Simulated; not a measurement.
C$_{2}$H$_{10}$N$_{2}$Zr, SMILES `[CH3][Zr]([CH3])([NH2])[NH2]`. The species carries charge 0 and has multiplicity 1. Zr takes the def2 core potential.

```xyz
15

C    -0.8940   -1.8924    0.1177
Zr   -0.0463    0.1516   -0.2029
C     1.5528    0.4683    1.3276
N    -1.5251    1.4934    0.1741
N     0.6544    0.3956   -2.0949
H    -1.5769   -2.1971   -0.6844
H    -0.0839   -2.6331    0.1584
H    -1.4508   -1.9659    1.0597
H     1.1451    0.5272    2.3440
H     2.1253    1.3879    1.1566
H     2.2631   -0.3693    1.3086
H    -2.0138    1.5435    1.0595
H    -1.9037    2.1999   -0.4406
H     0.3207   -0.0917   -2.9168
H     1.4331    0.9823   -2.3665
```

Problem. What are the harmonic wavenumbers in cm⁻¹ at PBE0-D4/def2-TZVP (finite differences of forces, unscaled)? (An estimate is asked.)

Solution. The calculation gave: 54, 69, 95, 123, 131, 135, 152, 185, 256, 398, 430, 439, 456, 463, 466, 497, 502, 512, 540, 644, 649, 1162, 1166, 1414, 1416, 1419, 1422, 1536, 1539, 3002, 3004, 3083, 3084, 3093, 3093, 3545, 3552, 3638, 3649.

Problem. Is this a minimum?

Solution. Yes, all 39 modes are real.

Problem. Give the ideal-gas thermochemistry at 298.15 K and 1 bar (rigid rotor, harmonic oscillator; point group Cs, symmetry number 1).

Solution. Zero-point energy 305.1 kJ/mol; H(298) − E = 338.5 kJ/mol; entropy 438.6 J/(mol·K), of which translation 171.6, rotation 115.2, vibration 151.7; G(298) − E = 207.8 kJ/mol. Modes under 100 cm⁻¹ are hindered rotations or soft bends, so the harmonic entropy is rough.

Problem. And at 400, 500, 600, 800 and 1000 K?

Solution. 
| T (K) | H − E (kJ/mol) | S (J/mol/K) | G − E (kJ/mol) |
| --- | --- | --- | --- |
| 400 | 357.3 | 492.5 | 160.3 |
| 500 | 377.7 | 538.0 | 108.7 |
| 600 | 399.7 | 578.0 | 52.9 |
| 800 | 447.4 | 646.6 | -69.8 |
| 1000 | 499.4 | 704.4 | -205.1 |

Problem. Rotational constants (cm⁻¹)?

Solution. 0.0819, 0.08162, 0.07775.

Wall times of runs on this molecule (15 atoms): PBE0-D4/def2-TZVP relaxation, 71 s; PBE0-D4/def2-TZVP vibrational analysis, 7.8 min. They ran on 4 threads of Arm Neoverse N1. The hosts were shared, and the program was a development build.
